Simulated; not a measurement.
All-electron atom: Ac15+ in [Xe] 4f14 5d6.

Method: non-relativistic Kohn-Sham, PBE, spin-polarised, spherical densities, point nucleus; open shells are filled with parallel spins first (spin-orbit coupling, left out, can overturn this in heavy ions); relativity is left out, which matters for an element this heavy; computed with a radial shooting solver on a logarithmic mesh with Libxc functionals.

Energy parts (hartree):
| part | energy |
|---|---|
| total | -23657.6872 |
| kinetic | 23653.2554 |
| electron-nucleus | -55419.0076 |
| Hartree | 8510.8739 |
| exchange-correlation | -402.8090 |

Orbitals (lengths in bohr, moments of r in powers of bohr; <r^-3> diverges for s and p1/2; r(90%) holds 90 % of the orbital's charge):
orbital	occ.	eigenvalue (hartree)	r(90%)	<r^-3>
1s up	1	-3455.107	0.0302	-
1s down	1	-3455.107	0.0302	-
2s up	1	-602.7286	0.109	-
2s down	1	-602.6927	0.109	-
2p up	3	-582.7242	0.0968	25360
2p down	3	-582.6965	0.0968	25360
3s up	1	-157.0594	0.259	-
3s down	1	-157.0436	0.259	-
3p up	3	-147.3593	0.251	5696
3p down	3	-147.3438	0.251	5696
3d up	5	-129.2567	0.226	1032
3d down	5	-129.2325	0.226	1032
4s up	1	-45.72773	0.543	-
4s down	1	-45.70326	0.543	-
4p up	3	-41.31159	0.549	1447
4p down	3	-41.28471	0.549	1446
4d up	5	-33.10317	0.560	239.1
4d down	5	-33.06999	0.559	239.1
4f up	7	-21.79297	0.572	59.95
4f down	7	-21.75691	0.571	60.04
5s up	1	-16.75870	1.09	-
5s down	1	-16.58115	1.09	-
5p up	3	-15.03959	1.14	359.0
5p down	3	-14.85935	1.14	361.1
5d up	5	-12.00627	1.25	52.40
5d down	1	-11.82571	1.25	52.48

The highest occupied level is 5d down at -321.79 eV. The electron density at the nucleus is 5.082e+05 e/bohr^3. The spin density at the nucleus is -4.172 e/bohr^3 (1s -0.187, 2s -0.865, 3s -0.863, 4s 0.610, 5s -2.866). Summed over all electrons, <r^2> = 16.63 bohr^2, which gives a Langevin (diamagnetic) susceptibility term of -13.2 x 10^-6 cm^3/mol. The density falls to 0.001 e/bohr^3 at r = 2.01 bohr.

Cost: the run behind this took 0.2 s of wall time on one thread (processor not recorded).
